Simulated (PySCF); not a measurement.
## A survey of ³¹P NMR shifts

PySCF 2.14 calculation with GFN2-xTB structure and shieldings: GIAO PBE0/pcSseg-1; rapidly exchanging positions averaged, in vacuum, single conformer, no relativistic terms.

Shieldings were converted by a linear fit to measured shifts: ³¹P (scatter 18.1 ppm rms vs H3PO4, solution or neat liquid). Occasional misses reach two or three times the rms, and more in compound classes unlike the fitted ones.

Question: Give the ³¹P shifts of `CC(C)=PCP(C)C`, `CCc1pcpcp1`.

Answer: 
```json
{"compound": "[CH3:1][C:2]([CH3:3])=[P:4][CH2:5][P:6]([CH3:7])[CH3:8]", "environment": "P4: phosphorus bonded to 2 C", "δ (ppm)": "206.1"}
{"compound": "[CH3:1][C:2]([CH3:3])=[P:4][CH2:5][P:6]([CH3:7])[CH3:8]", "environment": "P6: phosphorus bonded to 3 C", "δ (ppm)": "-57.7"}
{"compound": "[CH3:1][CH2:2][c:3]1[p:4][cH:5][p:6][cH:7][p:8]1", "environment": "P4/8: phosphorus bonded to 2 C, in a 6-membered ring (×2)", "δ (ppm)": "227.0"}
{"compound": "[CH3:1][CH2:2][c:3]1[p:4][cH:5][p:6][cH:7][p:8]1", "environment": "P6: phosphorus bonded to 2 C, in a 6-membered ring", "δ (ppm)": "213.1"}
```

Question: Order these by ³¹P shift, lowest first.
A. C=C(C)[Si@H](F)[SiH2]P
B. CSc1ccpc(Cl)n1
C. C#CCC[Si@@]([SiH3])(P)OC

Answer: A (-256.5 ppm, phosphorus bonded to Si, 2 H), C (-237.8 ppm, phosphorus bonded to Si, 2 H), B (145.4 ppm, phosphorus bonded to 2 C, in a 6-membered ring).

Time and hardware: 5 timed runs behind this (PBE0/pcSseg-1 NMR shielding; inputs of 14 to 22 atoms) took 22 s to 2.7 min of wall time each (median 1.7 min), on one thread of various AMD EPYC and Intel Xeon processors (where recorded). Some hosts were shared with other jobs, which can slow a run.
